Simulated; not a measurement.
Spin states of FeO ([O]=[Fe]). Each multiplicity (3, 5, 7) was relaxed separately from this start (or a copy with other small noise):

```xyz
2

Fe     0.0096    -0.0159    -0.7955
O     -0.0096     0.0159     0.7955
```

Charge 0. Energies are electronic, without zero-point terms. Only these multiplicities were tried. The multiplicity alone is fixed; the spatial state is the one that the search reached.

Results with PBE/def2-TZVP (unrestricted):

```
state    ΔE (kcal/mol)   <S²>  point group     bonding  Hessian
-------  -------------  -----  -----------  ----------  -------
triplet           19.9   2.85          C∞v  same bonds  minimum
quintet            0.0   6.02          C∞v  same bonds  minimum
septet            25.1  12.01          C∞v  same bonds  minimum
```

- triplet: Distances (Å): Fe1–O2 1.594.
- quintet: Bonds (Å): Fe1–O2 1.604.
- septet: Bonds (Å): Fe1–O2 1.685.

triplet: <S²> is 2.85 against 2.00 for a pure state, so the energy is that of a mixture of spin states.
